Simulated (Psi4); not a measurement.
Here is a job for Psi4.
```
memory 2 GB

molecule mol {
1 1
F    -0.021022    1.090998   -0.294972
O     0.159189    0.002840    0.494662
F    -0.050006   -1.095741   -0.273088
H    -0.634258    0.019968    1.155242
}

set {
  basis 6-31g
  reference rhf
  stability_analysis check
  scf_type pk
}

energy('scf')
print_variables()
```

Q: What does this run give for the number of basis functions, nuclear repulsion energy, total energy?

A: 
| Item | Value |
|---|---|
| number of basis functions | 29 |
| nuclear repulsion energy | 84.8759 Eh |
| total energy | -273.5305 Eh |
